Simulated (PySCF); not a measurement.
A species of formula C5H9FS3Si has this rotational fingerprint, computed with PBE0/pcSseg-1 in PySCF (dipole) on a GFN2-xTB geometry, gas phase:

```
Rotational constants : A = 1278, B = 503.6, C = 445.7 MHz
Dipole components    : |μa| = 0.26 D, |μb| = 1.47 D, |μc| = 1.88 D
Inertial defect      : -265.25 u·Å²
κ                    : -0.86
```

Task: Which candidate fits, each taken in the one conformer that was computed?
A. `[CH3:1][C:2](=[S:3])[C@@H:4]1[SiH2:5][S:6][CH2:7][S:8][C@@H:9]1[F:10]` with C1–C2–C4–Si5 92°, C2–C4–Si5–S6 176°, C4–Si5–S6–C7 47°, Si5–S6–C7–S8 -61°, S6–C7–S8–C9 71°
B. `[CH3:1]/[C:2](=[CH:3]/[F:4])[SiH:5]1[S:6][CH2:7][S:8][CH2:9][S:10]1` with C1–C2–Si5–S6 -59°, C2–Si5–S6–C7 169°, Si5–S6–C7–S8 -68°, S6–C7–S8–C9 78°, C7–S8–C9–S10 -78°
C. `[CH3:1]/[C:2](=[CH:3]/[F:4])[S:5][SiH:6]1[S:7][CH2:8][CH2:9][S:10]1` with C1–C2–S5–Si6 -145°, C2–S5–Si6–S7 156°, S5–Si6–S7–C8 -113°, Si6–S7–C8–C9 -37°, S7–C8–C9–S10 61°, C8–C9–S10–Si6 -47°
D. `[CH3:1][S:2]/[C:3](=[CH:4]\[F:5])[SiH:6]1[S:7][CH2:8][CH2:9][S:10]1` with C1–S2–C3–C4 -6°, S2–C3–Si6–S7 158°, C3–Si6–S7–C8 143°, Si6–S7–C8–C9 -49°, S7–C8–C9–S10 60°, C8–C9–S10–Si6 -35°

Result: C. It is C/C(=C/F)S[SiH]1SCCS1, an asymmetric top, point group C1. The candidates at the same level (rigid rotor, commonest isotopes):

```json
{"SMILES": "C/C(=C/F)[SiH]1SCSCS1", "A (MHz)": "1266", "B (MHz)": "467.4", "C (MHz)": "418.8", "μa (D)": "0.61", "μb (D)": "0.00", "μc (D)": "0.44", "Δ (u·Å²)": "-273.51", "point group": "Cs", "rotor": "asymmetric top"}
{"SMILES": "C/C(=C/F)S[SiH]1SCCS1", "A (MHz)": "1278", "B (MHz)": "503.6", "C (MHz)": "445.7", "μa (D)": "0.26", "μb (D)": "1.47", "μc (D)": "1.88", "Δ (u·Å²)": "-265.25", "point group": "C1", "rotor": "asymmetric top"}
{"SMILES": "CC(=S)[C@@H]1[SiH2]SCS[C@@H]1F", "A (MHz)": "1171", "B (MHz)": "529.7", "C (MHz)": "443.1", "μa (D)": "0.78", "μb (D)": "1.58", "μc (D)": "1.48", "Δ (u·Å²)": "-244.98", "point group": "C1", "rotor": "asymmetric top"}
{"SMILES": "CS/C(=C\\F)[SiH]1SCCS1", "A (MHz)": "1322", "B (MHz)": "431.5", "C (MHz)": "379.7", "μa (D)": "0.89", "μb (D)": "0.46", "μc (D)": "0.72", "Δ (u·Å²)": "-222.42", "point group": "C1", "rotor": "asymmetric top"}
```

`CS/C(=C\F)[SiH]1SCCS1` has C 15 % too low; `C/C(=C/F)[SiH]1SCSCS1` has B 7 % too low; `CC(=S)[C@@H]1[SiH2]SCS[C@@H]1F` has A 8 % too low. No structure here is proved a minimum.

Time and hardware: 4 timed runs behind this (PBE0/pcSseg-1 NMR shielding; inputs of 19 atoms) took 60 s to 2.4 min of wall time each, on one thread of Arm Neoverse N1 or Arm Neoverse V2. The hosts were shared with other jobs.
